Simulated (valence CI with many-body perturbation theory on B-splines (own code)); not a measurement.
# Which ion has this spectrum?

A relativistic CI+MBPT calculation for an atom or ion with 31 electrons gives these levels (eV):

| J | Parity | E | g |
| --- | --- | --- | --- |
| 1/2 | odd | 0.0 | 0.64 |
| 1/2 | even | 221.3 | 2.01 |
| 3/2 | odd | 1261.1 | 1.32 |
| 3/2 | even | 1453.7 | 1.60 |
| 5/2 | even | 1471.0 | 1.32 |
| 3/2 | even | 1491.2 | 1.02 |
| 1/2 | even | 1494.4 | 1.31 |
| 3/2 | even | 1590.2 | 0.79 |
| 3/2 | odd | 1712.2 | 1.30 |
| 3/2 | odd | 1766.2 | 0.51 |
| 5/2 | odd | 1783.6 | 1.00 |
| 5/2 | even | 1801.4 | 1.19 |
| 1/2 | odd | 1808.2 | 0.43 |
| 3/2 | odd | 1813.4 | 1.22 |

The energies are calculated, and their last digits are not significant.

(1) Which is it?
A. Ts86+
B. Mc84+
C. Fl83+
D. Lv85+

Results:

(1) A. Ts86+, ground level (4s^2 4p1/2) J=1/2.

The run behind this took 78 s (wall time) on one thread of Intel Xeon 6975P-C (Granite Rapids). The host was shared with other jobs.
